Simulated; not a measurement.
CoC₃NO₄⁻, that is Co(NO)(CO)3 with one electron more. Charge -1, multiplicity 2. Geometry r2SCAN-D4/def2-SVPD; atoms count from 1.

```xyz
9

Co    0.035   -0.122    0.079
N     0.389   -0.057    1.825
O     0.476    0.635    2.795
C     1.195    0.816   -0.842
O     1.951    1.459   -1.459
C    -1.502    0.661   -0.234
O    -2.514    1.200   -0.458
C     0.016   -1.794   -0.555
O    -0.046   -2.798   -1.151
```

The relaxed charge -1 doublet is spin-contaminated (final ⟨S²⟩ up to 0.90, 0.75 for a pure state).

Estimate the Mulliken populations from the PBE0/def2-TZVPD orbitals of the program.


```tsv
atom	charge (e)	spin (α − β)	d electrons
Co1	-0.04	-0.34	7.56
N2	0.14	0.70	–
O3	-0.37	0.40	–
C4	0.06	0.01	–
O5	-0.30	0.02	–
C6	0.07	0.02	–
O7	-0.30	0.01	–
C8	0.05	0.12	–
O9	-0.30	0.05	–
```
Mulliken values depend strongly on the basis. With diffuse functions, as here, like atoms can get unlike values, and bond orders can come out too low or too high.

Where does the spin sit?

Summed by element: Co -0.34, N 0.70, O 0.48, C 0.15, of 1 unpaired in all. Largest on single atoms: N2 0.70, O3 0.40, Co1 -0.34.

And the Mayer bond orders between heavy atoms (over 0.3)?

Co1–N2 1.09 (1.78 Å); Co1–C4 1.23 (1.75 Å); Co1–C6 1.22 (1.75 Å); Co1–C8 1.27 (1.79 Å); N2–O3 1.44 (1.20 Å); C4–O5 1.98 (1.17 Å); C6–O7 1.98 (1.17 Å); C8–O9 1.97 (1.17 Å).
